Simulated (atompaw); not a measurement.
Logarithmic derivatives: Tl, PAW (atompaw)

| Property | Result |
| --- | --- |
| Element | thallium |
| Generator | atompaw 4.2.0.5 |
| Type | PAW |
| Functional | PBEsol |
| Relativity | scalar-relativistic |
| Frozen core | [Xe] 4f14 |
| Valence charge | 13 |
| Reference configuration | 5d10 6s1 6p2 |
| Partial waves | 6s (bound): rc 3.00 bohr; 6s channel at 1.7 Ry: rc 2.00 bohr; 6p (bound): rc 3.00 bohr; 6p channel at 1.05 Ry: rc 3.00 bohr; 5d (bound): rc 1.20 bohr; 5d channel at 0.8 Ry: rc 3.00 bohr |
| Local potential | ultrasoft scheme with l = 3 at 0 Ry, radius 2.40 bohr |
| Core correction | smooth core density matched at 3.00 bohr |
| Augmentation charge | besselshape compensation charge, radius 2.30 bohr; PAW radius 3.00 bohr; waves and projectors: custom polynom vanderbiltortho |

The phase is arctan(r·u′/u) with u = r·R(r), unwrapped; energies in Ry, scanned from -3 to 5 Ry. A pole is an energy at which the radial function vanishes at the test radius. The pseudo phase is shifted by a multiple of π to meet the all-electron one at the reference energy, and phase errors are pseudo minus all-electron; the curves can meet again beyond the range given. Levels narrower than the energy grid can be missing from the lists of poles.

Problem. For each channel, where are the poles, and over which energies does the pseudopotential scatter like the atom?

Solution.

```tsv
channel	radius (bohr)	reference energy (Ry)	poles, all-electron	poles, pseudo	unbroken range about the reference energy with phases within 0.05 rad	phase error 1 Ry above the reference energy (rad)
s	3.01	-0.80	-0.07	-0.08, 3.21	below 2.7	-0.000
p	3.01	-0.23	1.25	1.25, 4.78	below 3.3	-0.000
d	3.01	-1.27	-1.20, 3.44	-1.20, 3.00	below 3.0	-0.002
```

Phases in the s channel:

| E (Ry) | all-electron | pseudo |
| --- | --- | --- |
| -3.00 | 1.335 | 1.335 |
| -2.76 | 1.317 | 1.317 |
| -2.52 | 1.296 | 1.295 |
| -2.28 | 1.266 | 1.266 |
| -2.04 | 1.226 | 1.225 |
| -1.80 | 1.163 | 1.163 |
| -1.56 | 1.053 | 1.053 |
| -1.32 | 0.812 | 0.812 |
| -1.08 | 0.116 | 0.115 |
| -0.84 | -0.909 | -0.909 |
| -0.60 | -1.311 | -1.311 |
| -0.36 | -1.471 | -1.472 |
| -0.12 | -1.558 | -1.559 |
| 0.12 | -1.617 | -1.617 |
| 0.36 | -1.662 | -1.662 |
| 0.60 | -1.702 | -1.702 |
| 0.84 | -1.742 | -1.742 |
| 1.08 | -1.784 | -1.784 |
| 1.32 | -1.834 | -1.834 |
| 1.56 | -1.899 | -1.899 |
| 1.80 | -1.990 | -1.990 |
| 2.04 | -2.134 | -2.134 |
| 2.28 | -2.391 | -2.395 |
| 2.52 | -2.878 | -2.901 |
| 2.76 | -3.542 | -3.601 |
| 3.00 | -4.002 | -4.102 |
| 3.24 | -4.242 | -5.368 |
| 3.48 | -4.377 | -7.446 |
| 3.72 | -4.461 | -7.571 |
| 3.96 | -4.519 | -7.640 |
| 4.20 | -4.561 | -7.688 |
| 4.44 | -4.593 | -7.723 |
| 4.68 | -4.619 | -7.751 |
| 4.92 | -4.640 | -7.774 |

Cost: the atompaw run behind this took 6.5 s of wall time on one thread (processor not recorded).
